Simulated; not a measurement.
Consider the formal exchange of groups at a C–Si bond: `C[Si]1(Cl)CN1` + `[CH3][GaH][F]` → `[CH3][Ga]([CH3])[F]` + `Cl[SiH]1CN1`.

Isolated molecules relaxed with PBE0-D4/def2-TZVP; ΔE leaves out vibrations. CCSD(T)/CBS adds triple-zeta CCSD(T) − MP2 to the extrapolated MP2 energy (def2 sets, frozen cores). Functionals use def2-TZVPP. For Ga outer-core shells are correlated without core-valence functions, which leaves a few kJ/mol of doubt a bond. Scalar relativity is left out up to krypton.

`C[Si]1(Cl)CN1`:

Cartesian coordinates in Å:
```
C 0.699 -1.139 1.035
Si 0.509 0.142 -0.286
Cl 2.342 0.576 -1.082
C -0.883 1.312 -0.352
N -0.799 0.194 -1.361
H 1.398 -0.802 1.804
H 1.086 -2.069 0.612
H -0.269 -1.339 1.500
H -0.828 2.306 -0.788
H -1.661 1.229 0.408
H -1.595 -0.409 -1.489
```

`[CH3][GaH][F]`:

Cartesian coordinates in Å:
```
C 0.497 0.486 -0.620
Ga -0.455 -0.474 0.785
F -1.899 -1.324 0.226
H 1.246 -0.174 -1.066
H -0.198 0.786 -1.405
H 1.013 1.365 -0.231
H -0.205 -0.665 2.312
```

`[CH3][Ga]([CH3])[F]`:

```xyz
10

C     0.451   -1.222    1.262
Ga    0.030   -0.319   -0.420
C    -0.467    1.513   -0.885
F     0.109   -1.397   -1.826
H     1.233   -0.689    1.805
H    -0.432   -1.255    1.906
H     0.781   -2.243    1.069
H    -0.529    1.623   -1.968
H    -1.437    1.765   -0.450
H     0.262    2.225   -0.494
```

`Cl[SiH]1CN1`:

```xyz
8

Cl   -0.871   -1.869   -1.504
Si   -0.767   -0.073   -0.531
C     0.299    0.050    0.939
N     0.700    0.744   -0.337
H    -1.980    0.697   -0.848
H     0.138    0.718    1.782
H     0.858   -0.847    1.205
H     1.622    0.579   -0.708
```

```
       level  ΔE (kJ/mol)
CAM-B3LYP-D4         13.3
      revPBE          8.3
        BLYP          6.5
     LC-ωPBE         13.3
```

(1) What does CCSD(T)/CBS give? (An estimate is asked.)

Largest T1 diagnostic among the species: 0.013.

Answers

(1) The calculation gave: +7.9 kJ/mol. The listed levels differ from it by 5.4, 0.4, -1.4, 5.4 kJ/mol.

In def2-TZVPP, CCSD(T) changes the Hartree–Fock value by −4.4 kJ/mol (the triples alone add −0.2 kJ/mol) and MP2 changes it by −4.6 kJ/mol. Leaving LDA and LC-ωPBE aside and taking each functional with its dispersion term where it has one, the values, not all of them listed here, spread over 14.3 kJ/mol, from B2PLYP to B97M-V. LDA lies +4.1 kJ/mol from PBE without D4.

CCSD(T)/CBS has its own doubt, a few kJ/mol and more with outer-core shells, so smaller differences from it don't rank the levels.

Wall times of runs on species here (7 to 11 atoms): PBE0-D4/def2-TZVPP single point (4 runs), 1.3 to 3.6 s each; LC-wPBE/def2-TZVPP single point (3 runs), 1.8 to 3.4 s each; B3LYP-D4/def2-TZVPP single point (4 runs), 1.7 to 6 s each; B97M-V/def2-TZVPP single point (4 runs), 3.2 to 8 s each; CCSD(T)/def2-TZVPP single point (4 runs), 24 s to 2.1 min each; PBE0-D4/def2-TZVP vibrational analysis (4 runs), 39 s to 2.6 min each. They ran on 2 to 4 threads of AMD EPYC 7R43 or Intel Xeon Platinum 8259CL (where recorded). Some hosts were shared with other jobs. The program was a development build.
